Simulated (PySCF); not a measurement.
# Input and output

Ra(CN)2 (singlet). PySCF 2.14.0, RKS PBE0, Ra CRENBL with ECP78, C def2-SVP, N def2-SVP; non-relativistic Hamiltonian with scalar-relativistic core potentials where named; density fitting; no spin-orbit coupling. Purpose: singlet excitations, Tamm-Dancoff PBE0.

```python
mol = gto.M(atom='''
Ra    -0.42418     1.13418     0.00000
C      0.06984    -0.18673     2.34022
N      0.21885    -0.58517     3.44363
C      0.06984    -0.18673    -2.34022
N      0.21885    -0.58517    -3.44363''',
    basis={'Ra': 'CRENBL', 'C': 'def2-SVP', 'N': 'def2-SVP'},
    ecp={'Ra': 'CRENBL'},
    charge=0, spin=0)
mf = dft.RKS(mol, xc='PBE0')
mf.grids.atom_grid = (50, 194)
mf = mf.density_fit()  # fitting sets: Ra AutoAux, C def2-universal-JKFIT, N def2-universal-JKFIT
mf.conv_tol = 1e-08; mf.max_cycle = 55
mf.kernel(dm0)  # dm0: converged density of the relaxed state
td = mf.TDA(); td.nstates = 8; td.kernel()
```

Run from Python with OMP_NUM_THREADS=2; the lines above give its settings. Where DIIS fails, smearing, a level shift and second-order steps follow.
It took 29 s on 2 threads of Arm Neoverse N1, with other jobs on the host, from an already converged density.

Question: Where do the frontier levels lie, over both spins?

Answer: HOMO -7.84 eV, LUMO -2.38 eV. 

Question: What are the Mulliken charges and spins?

Answer: 
| atom | charge (e) | spin (e) |
| --- | --- | --- |
| Ra1 | 1.336 | 0.000 |
| C2 | -0.484 | 0.000 |
| N3 | -0.184 | 0.000 |
| C4 | -0.484 | 0.000 |
| N5 | -0.184 | 0.000 |

Question: Which singlet excitations follow (Tamm-Dancoff, 8 states)?

Answer: 
```csv
state,eV,oscillator strength
1,4.59,0.0200
2,4.78,0.0097
3,4.93,0.0058
4,4.95,0.0075
5,4.97,0.0000
6,5.08,0.0114
7,5.66,0.0000
8,5.68,0.0069
```
Functionals without range separation put charge-transfer states too low; the basis has no diffuse functions.

The geometry was relaxed with BP86 (Ra CRENBL with ECP78, C def2-SVP, N def2-SVP).
